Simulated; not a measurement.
Species: the darmstadtium ion Ds21+. Configuration: [Hg] 5f(5/2: 6, 7/2: 2) 6p(1/2: 1, 3/2: 0) (not the ground configuration). All-electron calculation, Dirac Kohn-Sham, PBE, spin-unpolarised, spherical densities, finite nucleus; Fermi nuclear charge, rms radius 6.05 fm (estimated from 0.836 A^(1/3) + 0.57 fm). Program: a radial shooting solver on a logarithmic mesh with Libxc functionals.

Normalised radial functions P(r) = r R(r) (large component), r in bohr:

| r | 5d5/2 | 5f5/2 |
|---|---|---|
| 0.0007966 | 0.0000 | 0.0000 |
| 0.001054 | 0.0000 | 0.0000 |
| 0.001395 | 0.0001 | 0.0000 |
| 0.001845 | 0.0002 | 0.0000 |
| 0.002442 | 0.0005 | 0.0000 |
| 0.003256 | 0.0011 | 0.0000 |
| 0.004309 | 0.0025 | 0.0000 |
| 0.005701 | 0.0053 | 0.0001 |
| 0.007543 | 0.0112 | 0.0003 |
| 0.009981 | 0.0230 | 0.0007 |
| 0.01321 | 0.0460 | 0.0018 |
| 0.01747 | 0.0887 | 0.0047 |
| 0.02312 | 0.1626 | 0.0116 |
| 0.03059 | 0.2788 | 0.0277 |
| 0.04047 | 0.4358 | 0.0631 |
| 0.05355 | 0.5969 | 0.1347 |
| 0.07085 | 0.6665 | 0.2637 |
| 0.0945 | 0.4933 | 0.4662 |
| 0.125 | 0.0047 | 0.6928 |
| 0.1654 | -0.6257 | 0.8258 |
| 0.2189 | -0.9158 | 0.6783 |
| 0.2896 | -0.4297 | 0.1350 |
| 0.3832 | 0.6398 | -0.6579 |
| 0.5071 | 1.4560 | -1.2823 |
| 0.6709 | 1.4068 | -1.3637 |
| 0.8877 | 0.7830 | -0.9447 |
| 1.175 | 0.2477 | -0.4169 |
| 1.554 | 0.0397 | -0.1055 |
| 2.056 | 0.0026 | -0.0127 |
| 2.721 | 0.0001 | -0.0006 |

5d5/2: eigenvalue -682.92 eV, 2 radial nodes at r = 0.125, 0.327 bohr, <r> = 0.600 bohr, 90 % of the charge inside 0.856 bohr. 5f5/2: eigenvalue -500.29 eV, 1 radial node at r = 0.305 bohr, <r> = 0.657 bohr, 90 % of the charge inside 0.963 bohr.

Timing: the run behind this took 0.15 s of wall time on one thread (processor not recorded).
